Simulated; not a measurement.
The numbers below are computed, except where a source is named.
Correlation energies from several functionals, in hartree. Species: Ar [Ar]; Cu+ [Ar] 3d10; Ra+ [Rn] 7s1. Level of theory: non-relativistic Kohn-Sham, exchange-only PBE, spin-polarised, spherical densities, point nucleus (a radial shooting solver on a logarithmic mesh with Libxc functionals). Every spin shell is full or empty, so the densities are truly spherical. Functionals are evaluated on that one density, not self-consistently.

| functional | Ar | Cu+ | Ra+ |
|---|---|---|---|
| PW92 | -1.4222 | -2.5116 | -9.1456 |
| PZ | -1.4203 | -2.5070 | -9.1564 |
| Wigner | -0.92923 | -1.4914 | -4.6784 |
| Chachiyo | -1.3964 | -2.4726 | -9.0492 |
| PBE | -0.70226 | -1.3234 | -5.4029 |
| PBEsol | -0.81523 | -1.5161 | -6.0428 |
| LYP | -0.75082 | -1.3491 | -4.7311 |
| P86 | -0.79825 | -1.4997 | -6.0762 |
| PW91 | -0.76663 | -1.4373 | -5.7948 |
| AM05 | -1.2919 | -2.3119 | -8.6300 |
| OP (B88) | -0.72444 | -1.3046 | -4.6411 |
| revTPSS | -0.72409 | -1.3476 | -5.4435 |
| SCAN | -0.69126 | -1.3393 | -5.4374 |
| r2SCAN | -0.69781 | -1.3460 | -5.4580 |
| Tao-Mo | -0.64804 | -1.2610 | -5.2848 |

Run times: 3 timed runs behind this needed 0.2 to 0.46 s of wall time each, on one thread (processor not recorded).
